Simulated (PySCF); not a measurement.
This PySCF input asks for the NMR shieldings of SMILES CC[SiH2]B(O)O, C2H9BO2Si; the geometry comes from GFN2-xTB.

```python
import basis_set_exchange as bse
import numpy as np
from pyscf import gto, dft
from pyscf.prop import nmr

atoms = """
C    -2.000495    0.352064    0.063147
C    -1.269773   -0.508664   -0.961853
Si    0.469247   -1.022266   -0.366758
B     1.678198    0.503282   -0.009050
O     3.040381    0.468377   -0.112560
O     1.150846    1.680911    0.388112
H    -2.971783    0.670327   -0.314533
H    -2.160606   -0.206121    0.983202
H    -1.416666    1.238209    0.301164
H    -1.189490    0.047115   -1.898589
H    -1.867544   -1.394901   -1.178494
H     0.276473   -1.900029    0.807109
H     1.016825   -1.943244   -1.392969
H     3.445008   -0.349507   -0.392913
H     1.794965    2.372437    0.557419
"""
names = dict.fromkeys(["C", "Si", "B", "O", "H"], "pcSseg-1")
basis = {el: gto.basis.parse(bse.get_basis(n, elements=[el], fmt="nwchem")) for el, n in names.items()}
mol = gto.M(atom=atoms, basis=basis, charge=0, verbose=0)
mf = dft.RKS(mol, xc="PBE0")
mf.grids.level = 2
mf.grids.alignment = dft.numint.BLKSIZE   # the property module wants whole blocks of grid points
mf.conv_tol = 1e-9
mf.kernel()

calc = nmr.RKS(mf)   # GIAO
C = mf.mo_coeff
Co = C[:, mf.mo_occ > 0]
resp = mf.gen_response(singlet=True, hermi=2)
def vind(x):   # induced exchange potential for any number of trial vectors
    d = np.einsum("pi,xij,qj->xpq", C, 2 * x.reshape(-1, C.shape[1], Co.shape[1]), Co, optimize=True)
    return np.einsum("xpq,pi,qj->xij", resp(d - d.transpose(0, 2, 1)), C, Co, optimize=True).ravel()
mo1, _ = nmr.rhf.solve_mo1(calc, with_cphf=vind)
sigma = calc.kernel(mo1)
for i, s in enumerate(sigma):   # ppm
    w = np.linalg.eigvalsh((s + s.T) / 2)
    print("%2d %-2s iso %8.1f  s11 %8.1f  s22 %8.1f  s33 %8.1f" % (i, mol.atom_pure_symbol(i), w.mean(), *w))
```

Problem. What does it print?

Solution. 
```
 0 C  iso    174.9  s11    166.6  s22    170.2  s33    187.8
 1 C  iso    182.4  s11    174.4  s22    182.0  s33    190.7
 2 Si iso    436.1  s11    400.7  s22    414.2  s33    493.3
 3 B  iso     69.4  s11     48.6  s22     64.3  s33     95.4
 4 O  iso    171.9  s11     12.6  s22    249.6  s33    253.4
 5 O  iso    189.8  s11     71.8  s22    234.2  s33    263.5
 6 H  iso     30.4  s11     25.2  s22     27.7  s33     38.2
 7 H  iso     30.8  s11     26.7  s22     28.9  s33     36.9
 8 H  iso     30.0  s11     24.0  s22     30.1  s33     35.7
 9 H  iso     30.9  s11     26.7  s22     29.0  s33     37.1
10 H  iso     30.9  s11     25.6  s22     29.0  s33     38.0
11 H  iso     28.0  s11     24.8  s22     26.4  s33     32.9
12 H  iso     28.1  s11     24.2  s22     26.5  s33     33.5
13 H  iso     26.9  s11     21.8  s22     23.8  s33     35.0
14 H  iso     26.9  s11     21.8  s22     22.4  s33     36.6
```

These numbers come from an equivalent density-fitted implementation of the same equations, which agrees with the script to about 0.01 ppm for H and up to a few tenths of a ppm for heavy atoms, so last digits may differ.

Size and cost of the density-fitted run: 154 basis functions, 31 s wall time on 1 thread of an Arm Neoverse N1, shared host; peak memory 0.72 GiB.
